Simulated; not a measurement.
Values are calculated unless marked as measured or tabulated.
Kinetic energies: the exact non-interacting value of the Kohn-Sham orbitals and orbital-free approximations, in hartree. Species: Xe7+ [Kr] 4d10 5s1; Mn10+ [Ne] 3s2 3p3; Mn2+ [Ar] 3d5. Level of theory: non-relativistic Kohn-Sham, exchange-only PBE, spin-polarised, spherical densities, point nucleus (a radial shooting solver on a logarithmic mesh with Libxc functionals). Every spin shell is full or empty, so the densities are truly spherical. Functionals are evaluated on that one density, not self-consistently.

functional         Xe7+    Mn10+     Mn2+
exact           7220.01  1111.05  1148.90
Thomas-Fermi     6845.2   1035.0   1072.8
TF + vW          9777.9   1649.4   1679.1
TF + vW/9        7171.0   1103.3   1140.1
TF + vW/5        7431.7   1157.9   1194.0
LC94             7224.3   1111.3   1148.7
Thakkar          7176.3   1107.7   1144.4
LKT              8569.5   1412.8   1441.7
DePristo-Kress   7211.9   1110.5   1147.9

Cost: 3 timed runs behind this needed 0.17 to 0.3 s of wall time each, on one thread (processor not recorded).
